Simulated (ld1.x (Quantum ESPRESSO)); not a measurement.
# What one change does to a pseudopotential (Rn, TM)

Rn, norm-conserving Troullier–Martins (Kleinman–Bylander form), made with ld1.x (Quantum ESPRESSO) 7.5 (PBE, scalar-relativistic). Core [Xe] 4f14 5d10, reference 6s2 6p5.5 (charge +0.5). Waves: 6p (bound): rc 1.80 bohr; 6s (bound): rc 1.50 bohr. Local part: the s channel. Core correction: Bessel-smoothed model core inside 1.15 bohr.

Change: core [Xe] 4f14, valence charge 18; reference 5d10 6s2 6p6; waves now 6s (bound): rc 1.55 bohr; 6p (bound): rc 1.75 bohr; 5d (bound): rc 1.15 bohr; local potential all-electron potential smoothed inside 1.05 bohr (lloc = -1); core correction none.

Cutoffs: the cutoffs (Ry, on a coarse ladder) from which the occupation-weighted sum of valence levels, in a spherical-Bessel basis at the reference potential, stays within 10 and 1 mRy of its value at 400 Ry; they do not see the model core or the augmentation charge, which bear on the density cutoff. Errors are all-electron minus pseudo energies relative to the spin-unpolarised reference configuration.

Problem. What does the change do?

Solution. The potential gets harder (60 Ry and 120 Ry → 110 Ry and 140 Ry); the bound ghosts move from d to p, s. The added semicore shells are compact, so their waves need more plane waves. Several settings change at once here, so the effects cannot be laid on one of them.

| quantity | base | changed |
| --- | --- | --- |
| cutoff, loose | 60 Ry | 110 Ry |
| cutoff, tight | 120 Ry | 140 Ry |
| bound ghosts | d | s, p |
| tests counted (converged, no solver errors) | 6 of 6 | 6 of 7 |

Changed file: Tests not counted: 5d9 6s2 6p6 (solver errors, printed error -2756 eV). A true bound ghost makes a file unfit for plane-wave use even where its test errors are small: the radial tests pick states by their node count and pass the ghost by. Where a test does run into it, the solver fails or the error is huge.

Of two timed runs behind this, the shorter needed 5.8 s of wall time and the longer 8.3 s, on one thread (processor not recorded).
